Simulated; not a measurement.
Species: K+. Configuration: [Ar] (the NIST ground configuration). All-electron calculation, scalar-relativistic Kohn-Sham, RPBE, spin-unpolarised, spherical densities, finite nucleus; Fermi nuclear charge, rms radius 3.4349 fm. Program: a radial shooting solver on a logarithmic mesh with Libxc functionals.

Unscreened Slater integrals over Kohn-Sham orbitals (cm^-1).

integral    value
F0(3p,3p)  139410
F2(3p,3p)   69677
F0(3p,3s)  147180
G1(3p,3s)   97304
F0(3p,2p)  190960
F2(3p,2p)   33318
G0(3p,2p)   13003
G2(3p,2p)   13206
F0(3p,2s)  188360
G1(3p,2s)  9954.8
F0(3s,3s)  156300
F0(3s,2p)  208340
G1(3s,2p)   15729
F0(3s,2s)  206080
G0(3s,2s)   12610
F0(2p,2p)  573660
F2(2p,2p)  267580
F0(2p,2s)  537230
G1(2p,2s)  315650
F0(2s,2s)  513240

The calculation behind this took 0.08 s (wall time) on one thread (processor not recorded).
